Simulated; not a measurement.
The numbers below are computed, except where a source is named.
Effect of the nuclear size on neutral nobelium, [Rn] 5f14 7s2. Code: a radial shooting solver on a logarithmic mesh with Libxc functionals. Model: Dirac Kohn-Sham, PBE, spin-unpolarised, spherical densities, finite nucleus; Fermi nuclear charge, rms radius 5.9 fm. The rms radius is varied about that value; shifts are against it.

| rms radius (fm) | total energy shift (eV) | density at nucleus (e/bohr^3) | 1s1/2 shift (meV) | 2s1/2 shift (meV) | 5p1/2 shift (meV) | 6s1/2 shift (meV) | 6p1/2 shift (meV) | 7s1/2 shift (meV) | 7p1/2 (empty) shift (meV) |
|---|---|---|---|---|---|---|---|---|---|
| 4.8784 | -314 | 1.664e+07 | -117000 | -22200 | -41.2 | -77.0 | -1.51 | -2.90 | 2.08 |
| 5.4447 | -142 | 1.536e+07 | -53000 | -10000 | -18.7 | -34.7 | -0.692 | -1.31 | 0.940 |
| 5.8989 | 0 | 1.449e+07 | 0.000 | 0.000 | 0.000 | 0.000 | 0.000 | 0.000 | 0.000 |
| 6.2056 | 97.6 | 1.397e+07 | 36500 | 6870 | 12.9 | 23.9 | 0.484 | 0.897 | -0.646 |
| 6.5891 | 222 | 1.337e+07 | 82700 | 15600 | 29.3 | 54.1 | 1.11 | 2.03 | -1.47 |

Slopes of the eigenvalues against <r^2> in GHz/fm^2, as finite differences over the two radii next to the reference (eigenvalue slopes, not the field-shift constants of lines): 1s1/2 2440000, 2s1/2 460000, 5p1/2 861, 6s1/2 1600, 6p1/2 32.1, 7s1/2 60.1, 7p1/2 (empty) -43.3.

Cost: 5 timed runs behind this took 0.25 to 0.26 s of wall time each (median 0.25 s), on one thread (processor not recorded).
